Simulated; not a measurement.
The numbers below are computed, except where a source is named.
Orbital eigenvalues (eV) of the lawrencium ion Lr2+, [Rn] 5f14 7s1, at several levels of relativity; Dirac values are averaged over j with weights 2j + 1. Spin-unpolarised spherical Kohn-Sham, PBE, point nucleus unless stated (finite: rms radius 5.9465 fm), a radial shooting solver on a logarithmic mesh with Libxc functionals. A level marked "c x" has the speed of light scaled by that factor.

| shell | non-rel. | scalar-rel., finite nucleus | Dirac, finite nucleus | Dirac, c x 5 | change of magnitude, last against first (%) |
|---|---|---|---|---|---|
| 3d | -4966.9 | -4964.0 | -4941.6 | -4966.8 | 0.00 |
| 4s | -1582.7 | -2144.5 | -2132.5 | -1597.9 | +0.96 |
| 4p | -1426.3 | -1594.2 | -1634.9 | -1432.7 | +0.44 |
| 4d | -1133.1 | -1129.8 | -1124.3 | -1133.1 | -0.01 |
| 4f | -721.96 | -669.31 | -665.00 | -719.93 | -0.28 |
| 5s | -359.52 | -513.96 | -510.81 | -363.62 | +1.14 |
| 5p | -294.59 | -335.90 | -347.22 | -296.13 | +0.52 |
| 5d | -178.57 | -174.59 | -173.61 | -178.43 | -0.08 |
| 6s | -60.797 | -87.176 | -86.585 | -61.411 | +1.01 |
| 6p | -42.771 | -46.201 | -48.305 | -42.890 | +0.28 |
| 5f | -38.941 | -28.266 | -27.885 | -38.509 | -1.11 |
| 7s | -15.260 | -18.228 | -18.211 | -15.333 | +0.48 |

Run times: 4 timed runs behind this took 0.21 to 0.29 s of wall time each, on one thread of Arm Neoverse N1. The hosts were shared with other jobs, which can slow a run.
